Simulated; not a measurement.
Input (B97M-V/def2-TZVPD):

Input:
```yaml
crystal:
  periodic: [false, false, false]
  atoms:
    - {symbol: Ga, position_ang: [0.33229674, 0.09962386, 0.36596543]}
    - {symbol: O, position_ang: [0.54446695, 0.03557473, -1.56196276]}
    - {symbol: H, position_ang: [-0.29118963, -0.18596325, -1.99132501]}
    - {symbol: O, position_ang: [-1.55636113, -0.33894457, 0.44754231]}
    - {symbol: H, position_ang: [-1.91485587, -0.47541784, -0.43823955]}
basis:
  gaussian:
    orbitals: def2-TZVPD
hamiltonian:
  xc: {name: B97M-V}
total_charge: -1
output: {forces: true}
```

Output:

```
WARN dft: RAYON_NUM_THREADS=1 ignored (pool sized by the plan → 1); use --threads N
Functional definition: B97M-V
integrals: 0.08 GiB planned
846 factors; their error is unknown
mean field: 0.57 GiB planned
mean field evaluation 1: about -56495.5056 eV, gradient 3.8e1 eV
mean field evaluation 2: about -56484.7246 eV, gradient 8.6e1 eV
mean field evaluation 4: about -56497.7342 eV, gradient 2.5e0 eV
mean field evaluation 8: about -56497.7367 eV, gradient 5.3e-2 eV
mean field evaluation 16: about -56497.7126 eV, gradient 9.6e-5 eV
mean field -56497.71255527 eV, -2076.2526408810 hartree, gradient 1.4e-5 eV, S^2 0.000000; 0 other end points of the search recorded, 0 dependent functions left out
the calculation of the forces begins
reference -56497.71261573 eV, -2076.2526431032 hartree; 25, 25 occupied and 127, 127 virtual orbitals, 846 factors
Total energy: -56497.71261573 eV, -2076.2526431032 hartree
Atom 0 at     0.332297     0.099624     0.365965 Å, force    -0.355708    -0.106643    -0.391749 eV/Å
Atom 1 at     0.544467     0.035575    -1.561963 Å, force    -0.112730    -0.010326     0.273278 eV/Å
Atom 2 at    -0.291190    -0.185963    -1.991325 Å, force     0.121060     0.033426     0.084752 eV/Å
Atom 3 at    -1.556361    -0.338945     0.447542 Å, force     0.273527     0.058533    -0.096189 eV/Å
Atom 4 at    -1.914856    -0.475418    -0.438240 Å, force     0.073851     0.025010     0.129909 eV/Å
Dipole moment:    -0.164535    -0.049328    -0.181206 e Å
```
